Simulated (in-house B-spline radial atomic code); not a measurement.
Configurations of Cm VII (Cm6+), with energies counted from [Rn] (5f5/2)4. Level of theory: Dirac-Hartree-Fock, average of each configuration as written, Fermi nucleus of rms radius 5.81532 fm; calculated with an all-electron radial atomic-structure program (B-spline basis). Energies include first-order Breit, QED and recoil terms.

Occupations are held fixed; configurations that lie above the ionisation limit could autoionise.

```tsv
configuration	E - E(ref) (eV)	highest orbital	its <r> (bohr)
[Rn] (5f5/2)2 (5f7/2)2	4.7177	5f7/2	1.071
[Xe] 4f14 5d10 (5f5/2)2 (5f7/2)2 (5g7/2)1 6s2 (6p1/2)2 (6p3/2)3	72.145	5g7/2	3.622
[Xe] 4f14 5d10 (5f5/2)4 6s2 (6p1/2)2 (6p3/2)3 (9g7/2)1	85.94	9g7/2	14.98
[Xe] 4f14 (5d3/2)3 (5d5/2)6 (5f5/2)2 (5f7/2)2 6s2 6p6 7s1	166.11	7s1/2	2.554
[Xe] 4f14 (5d3/2)4 (5d5/2)5 (5f5/2)4 6s2 6p6 (7g7/2)1	190.67	7g7/2	8.268
[Xe] (4f5/2)6 (4f7/2)7 5d10 (5f5/2)4 6s2 6p6 (8d5/2)1	544.39	8d5/2	5.879
```

(1) Order these further configurations by energy, lowest first.
A. [Rn] (5f5/2)3 (10g7/2)1
B. [Xe] 4f14 (5d3/2)4 (5d5/2)5 (5f7/2)4 6s2 6p6 (10d3/2)1
C. [Rn] (5f5/2)3 (5f7/2)1
D. [Xe] 4f14 (5d3/2)4 (5d5/2)5 (5f7/2)4 6s2 6p6 8s1
E. [Xe] 4f14 5d10 (5f5/2)2 (5f7/2)2 6s2 (6p1/2)1 (6p3/2)4 8s1

(2) How far above the reference does [Rn] (5f5/2)3 (6g9/2)1 lie?

(3) How far above the reference does [Rn] (5f5/2)3 (8g7/2)1 lie?

Answers

(1) C (2.6877 eV), A (81.588 eV), E (81.766 eV), D (182.68 eV), B (204.26 eV).

(2) 69.255 eV; its least bound orbital is 6g9/2 with <r> = 5.786 bohr.

(3) 77.602 eV; its least bound orbital is 8g7/2 with <r> = 11.4 bohr.

Time and hardware: 14 timed runs behind this needed 1.4 to 1.8 s of wall time each (median 1.6 s), on one thread (processor not recorded).
